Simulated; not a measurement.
Ionisation ladder of lawrencium, from Lr43+ to Lr51+. Each ion is in the ground configuration listed by NIST, and IE = E(next ion) - E(this ion). Method: scalar-relativistic Kohn-Sham, PBE, spin-polarised, spherical densities, point nucleus; open shells are filled with parallel spins first (spin-orbit coupling, left out, can overturn this in heavy ions); computed with a radial shooting solver on a logarithmic mesh with Libxc functionals.

species   configuration  IE, Delta-SCF (eV)  -e(HOMO) (eV)     HOMO  IE, NIST (eV)    kind  error (eV)
Lr43+    [Kr] 4d10 4f14              2179.3         2141.3       4f           2010  theory      +169.3
Lr44+    [Kr] 4d10 4f13              2257.8         2219.4  4f down           2100  theory      +157.8
Lr45+    [Kr] 4d10 4f12              2337.2         2298.4  4f down           2190  theory      +147.2
Lr46+    [Kr] 4d10 4f11              2417.6         2378.4  4f down           2290  theory      +127.6
Lr47+    [Kr] 4d10 4f10              2498.9         2459.2  4f down           2380  theory      +118.9
Lr48+     [Kr] 4d10 4f9              2581.1         2541.0  4f down           2470  theory      +111.1
Lr49+     [Kr] 4d10 4f8              2664.1         2623.6  4f down           2570  theory       +94.1
Lr50+     [Kr] 4d10 4f7              2768.4         2727.0    4f up           2670  theory       +98.4
Lr51+     [Kr] 4d10 4f6              2854.4         2812.5    4f up           2780  theory       +74.4

Reference values: NIST Atomic Spectra Database (exp. = measured, semi-emp. = semi-empirical, theory = theoretical value adopted there). The ionisation energy per charge of the ion left behind rises most, in proportion, at Lr50+ ([Kr] 4d10 4f7), from 53.281 to 54.283 eV. Open shells are spherical and high-spin; term and fine-structure splittings are not resolved. Spin-orbit splitting is averaged out at the scalar-relativistic level.

Timing: 10 timed runs behind this needed 0.19 to 4.6 s of wall time each (median 0.2 s), on one thread (processor not recorded).
